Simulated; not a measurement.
Reactions of `C[SiH2][SiH](O)O`.

Calculated with an electronic-structure code (gas phase, PBE0-D4/def2-TZVP geometries, no zero-point term in ΔE). CBS: MP2 limit from def2 TZ/QZ plus the TZ coupled-cluster correction, frozen cores. This one scheme is used for every species. No spin–orbit coupling; open shells (•) take unrestricted orbitals. For Se outer-core shells are correlated without core-valence functions, which leaves a few kJ/mol of doubt a bond. Scalar relativity is left out up to krypton. Each species was taken in one conformer, which may not be the lowest.

```
                                                                       reaction  CCSD/CBS(def2) (kJ/mol)  MP2/CBS(def2) (kJ/mol)
                                       `C[SiH2][SiH](O)O` → `OC(O)[SiH2][SiH3]`                      359                     374
                                         `C[SiH2][SiH](O)O` → `OC[SiH2][SiH2]O`                      226                     236
                            `C[SiH2][SiH](O)O` + NH₃ → `N[SiH2][SiH](O)O` + CH₄                      -50                     -51
`C[SiH2][SiH](O)O` + `O[SiH2]CC[SiH3]` → `O[SiH2]C[SiH](O)O` + `C[SiH2]C[SiH3]`                     -106                    -115
                    `C[SiH2][SiH](O)O` + `C[SeH]` → `C[SiH2][Se]C` + `O[SiH2]O`                      -81                     -92
                           `C[SiH2][SiH](O)O` + HCl → `C[SiH2][SiH](O)Cl` + H₂O                       -8                     -14
                            `C[SiH2][SiH](O)O` + NH₃ → `C[SiH2][SiH](N)O` + H₂O                       41                      40
                           `C[SiH2][SiH](O)O` + `BO` → `BO[SiH2]C` + `O[SiH2]O`                     -108                    -111
                `C[SiH2][SiH](O)O` + `[SiH3]S` → `O[SiH](O)S[SiH3]` + `C[SiH3]`                      -90                    -101
                                   `C[SiH2][SiH](O)O` → `C[SiH2]`• + `O[SiH]O`•                      334                     339
```

(1) Give the CCSD(T)/CBS values in the same order. (Best estimate.)

Largest T1 diagnostic: 0.015, for `O[SiH]O`•.

Answers

(1) The program gave: 356, 226, -49, -106, -80, -9, 41, -104, -90, 340 kJ/mol.

Wall times of runs on species here (2 to 15 atoms): PBE0-D4/def2-TZVP relaxation (23 runs), 0.65 to 90 s each on 2 to 4 threads, plus one NVIDIA H100 GPU for 2 of the runs; PBE0-D4/def2-TZVP vibrational analysis (18 runs), 0.8 s to 3.7 min each on 2 to 4 threads, plus one NVIDIA H100 GPU for one of the runs. They ran on various AMD EPYC, Arm Neoverse and Intel Xeon processors (where recorded). Some hosts and some GPUs were shared, so the times are rough. The program was a development build.
